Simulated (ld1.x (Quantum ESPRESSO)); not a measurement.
# Pseudopotential generation for barium (Ba): PAW, PBEsol, scalar-relativistic.

barium (Ba), PAW, made with ld1.x (Quantum ESPRESSO) 7.5 (PBEsol, scalar-relativistic). Core [Kr] 4d10 5s2, reference 5p6 5d0 6s2 6p0. Waves: 6s (bound): rcut 3.20, rcutus 4.00 bohr; 6s channel at 3.5 Ry: rcut 3.20, rcutus 4.00 bohr; 5p (bound): rcut 2.85, rcutus 3.45 bohr; 6p (bound, empty): rcut 2.85, rcutus 3.45 bohr; 5d (bound, empty): rcut 2.85, rcutus 3.60 bohr; 5d channel at 4.7 Ry: rcut 2.85, rcutus 3.60 bohr. Local part: all-electron potential smoothed inside 3.60 bohr (lloc = -1). Core correction: Bessel-smoothed model core inside 3.35 bohr. Augmentation charge: PSQ, radius 2.60 bohr.

All-electron outer shells of the reference configuration (PBEsol, scalar-relativistic, ld1.x):

```csv
shell,level (eV),outermost node (bohr),outermost maximum (bohr)
4d,-89.61,0.32,0.70
5s,-33.70,0.80,1.47
5p,-18.74,0.86,1.67
6s,-3.25,1.97,4.16
5d,-2.03,1.00,2.49
6p,-1.23,2.36,5.40
```

Q: Does the generator finish with these settings?

A: No. ld1.x (Quantum ESPRESSO) 7.5 stopped with "new_paw_hamiltonian: negative rho": the spherical valence density built from the smooth waves and the augmentation charge turned negative at some radius.

Cost: the run behind this lasted 0.72 s of wall time on one thread (processor not recorded).
